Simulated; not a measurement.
FGeH₅OSi, SMILES `[OH][GeH]([F])[SiH3]`. Charge 0, multiplicity 1.

Cartesian coordinates in Å:
```
O -0.699 -1.793 0.571
Ge -0.302 -0.545 -0.621
F -1.820 0.025 -1.275
Si 0.716 1.249 0.570
H -1.074 -2.586 0.181
H 0.409 -1.174 -1.837
H 0.969 2.362 -0.379
H 2.002 0.776 1.141
H -0.201 1.686 1.649
```

Question: What are the harmonic wavenumbers in cm⁻¹ at PBE0-D4/def2-TZVP (finite differences of forces, unscaled)? (Best estimate.)

Answer: The calculation gave: 72, 117, 157, 205, 272, 359, 501, 513, 672, 701, 727, 745, 864, 928, 932, 935, 2124, 2233, 2247, 2256, 3888.

Question: Is this a minimum?

Answer: Yes, all 21 modes are real.

Question: Give the ideal-gas thermochemistry at 298.15 K and 1 bar (rigid rotor, harmonic oscillator; point group C1, symmetry number 1).

Answer: Zero-point energy 128.3 kJ/mol; H(298) − E = 150.2 kJ/mol; entropy 356.9 J/(mol·K), of which translation 170.6, rotation 112.7, vibration 73.7; G(298) − E = 43.8 kJ/mol. Modes under 100 cm⁻¹ are hindered rotations or soft bends, so the harmonic entropy is rough.

Question: And at 400, 500, 600, 800 and 1000 K?

Answer: 
```csv
T (K),H − E (kJ/mol),S (J/mol/K),G − E (kJ/mol)
400,162.4,392.1,5.6
500,175.9,422.2,-35.2
600,190.5,448.7,-78.7
800,222.1,494.0,-173.2
1000,256.0,531.8,-275.9
```

Wall times of runs on this molecule (9 atoms): PBE0-D4/def2-TZVP relaxation, 30 s; PBE0-D4/def2-TZVP vibrational analysis, 94 s. They ran on 4 threads of Arm Neoverse V1. The hosts were shared with other jobs. The program was a development build.
